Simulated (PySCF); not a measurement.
Electrostatic solvation of a mixed set.

Computed with PySCF at PBE0/pcSseg-1, non-relativistic, each on one gas-phase PBE0-D3(BJ)/def2-SVP geometry that isn't relaxed in the solvent. The solvent is an IEF-PCM continuum (cavity from Bondi-type radii × 1.2). Only the electrostatic response of the medium enters.

Problem. Order them by E(solvent) − E(gas) in acetone (ε = 20.49), most negative first (kJ/mol).
A. `[CH3:1][O:2][CH2:3][O:4][CH:5]([F:6])[F:7]` with C1–O2–C3–O4 -69°, O2–C3–O4–C5 -70°, C3–O4–C5–F6 161°
B. `c1n([SiH3])c(nc1)C#CC(=C)C`
C. `[CH3:1][CH2:2][O:3][BH2-:4][PH3+:5]` with C1–C2–O3–B4 178°, C2–O3–B4–P5 -176°
D. `[CH:1]#[C:2][CH2:3][C:4](=[CH2:5])[c:6]1[cH:7][n:8][cH:9][n:10]1[SiH3:11]` with C2–C3–C4–C5 -117°, C3–C4–C6–C7 28°
E. `[CH3:1][CH2:2][N:3]1[CH2:4][CH2:5][CH:6]=[N:7]1` with C1–C2–N3–C4 -68°, C2–N3–C4–C5 163°, N3–C4–C5–C6 -22°, C4–C5–C6–N7 15°, C2–N3–N7–C6 -156°
F. `Fc1ccnnn1`

Solution. D (-38.3), F (-36.3), C (-32.7), B (-30.7), A (-21.4), E (-19.0).

```json
{"SMILES": "C#CCC(=C)c1cncn1[SiH3]", "charge": "0", "ΔE (kJ/mol)": "-38.3", "polarisation term (kJ/mol)": "-44.9", "HOMO shift (eV)": "-0.07", "dipole gas (D)": "3.16", "dipole solvent (D)": "4.37", "atoms": "21"}
{"SMILES": "Fc1ccnnn1", "charge": "0", "ΔE (kJ/mol)": "-36.3", "polarisation term (kJ/mol)": "-45.3", "HOMO shift (eV)": "-0.16", "dipole gas (D)": "4.69", "dipole solvent (D)": "6.19", "atoms": "9"}
{"SMILES": "CCO[BH2-][PH3+]", "charge": "0", "ΔE (kJ/mol)": "-32.7", "polarisation term (kJ/mol)": "-39.2", "HOMO shift (eV)": "-0.31", "dipole gas (D)": "3.60", "dipole solvent (D)": "4.65", "atoms": "15"}
{"SMILES": "C=C(C)C#Cc1nccn1[SiH3]", "charge": "0", "ΔE (kJ/mol)": "-30.7", "polarisation term (kJ/mol)": "-37.7", "HOMO shift (eV)": "-0.13", "dipole gas (D)": "3.31", "dipole solvent (D)": "4.66", "atoms": "21"}
{"SMILES": "COCOC(F)F", "charge": "0", "ΔE (kJ/mol)": "-21.4", "polarisation term (kJ/mol)": "-23.5", "HOMO shift (eV)": "+0.25", "dipole gas (D)": "2.67", "dipole solvent (D)": "3.07", "atoms": "13"}
{"SMILES": "CCN1CCC=N1", "charge": "0", "ΔE (kJ/mol)": "-19.0", "polarisation term (kJ/mol)": "-22.7", "HOMO shift (eV)": "-0.07", "dipole gas (D)": "2.05", "dipole solvent (D)": "2.86", "atoms": "17"}
```

Over the 6 neutral species the correlation coefficient of ΔE with the squared gas-phase dipole is -0.72. The polarisation term is half the interaction of the solute with the induced surface charges.

Timing: 12 timed runs behind this (PBE0/pcSseg-1 NMR shielding; inputs of 9 to 21 atoms) took 10 s to 1.9 min of wall time each (median 22 s), on one thread of various Arm Neoverse and Intel Xeon processors. The hosts were shared with other jobs, which can slow a run.
